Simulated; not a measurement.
Neutral ytterbium, configuration [Xe] 4f14 6s2 (the NIST ground configuration). All-electron calculation, scalar-relativistic Kohn-Sham, BLYP, spin-polarised, spherical densities, point nucleus. Program: a radial shooting solver on a logarithmic mesh with Libxc functionals.

Normalised radial functions P(r) = r R(r), r in bohr:

| r | 5s | 5p | 6s |
|---|---|---|---|
| 0.001903 | 0.0853 | 0.0037 | 0.0232 |
| 0.0031 | 0.1175 | 0.0084 | 0.0319 |
| 0.005091 | 0.1513 | 0.0191 | 0.0411 |
| 0.008294 | 0.1697 | 0.0415 | 0.0461 |
| 0.01351 | 0.1408 | 0.0844 | 0.0383 |
| 0.02201 | 0.0246 | 0.1520 | 0.0066 |
| 0.03586 | -0.1683 | 0.2163 | -0.0458 |
| 0.05841 | -0.2628 | 0.1763 | -0.0714 |
| 0.09516 | 0.0124 | -0.0776 | 0.0037 |
| 0.1563 | 0.3839 | -0.3167 | 0.1041 |
| 0.2546 | -0.0675 | 0.0371 | -0.0206 |
| 0.4147 | -0.5525 | 0.4743 | -0.1459 |
| 0.6756 | 0.4024 | -0.1662 | 0.1252 |
| 1.101 | 1.0702 | -0.9198 | 0.2166 |
| 1.793 | 0.5308 | -0.6968 | -0.2102 |
| 2.921 | 0.0779 | -0.1971 | -0.5533 |
| 4.796 | 0.0022 | -0.0169 | -0.4222 |
| 7.813 | 0.0000 | -0.0003 | -0.1271 |
| 12.73 | 0.0000 | 0.0000 | -0.0115 |
| 20.73 | 0.0000 | 0.0000 | -0.0002 |

5s: eigenvalue -54.714 eV, 4 radial nodes at r = 0.0236, 0.0939, 0.245, 0.578 bohr, <r> = 1.21 bohr, 90 % of the charge inside 1.75 bohr. 5p: eigenvalue -27.209 eV, 3 radial nodes at r = 0.0847, 0.247, 0.623 bohr, <r> = 1.45 bohr, 90 % of the charge inside 2.16 bohr. 6s: eigenvalue -3.813 eV, 5 radial nodes at r = 0.0236, 0.0938, 0.243, 0.566, 1.47 bohr, <r> = 3.91 bohr, 90 % of the charge inside 5.86 bohr.

Empty levels of this run are not shown, since the potential may be unsettled where no density lies.

Cost: the calculation behind this needed 0.74 s (wall time) on one thread (processor not recorded).
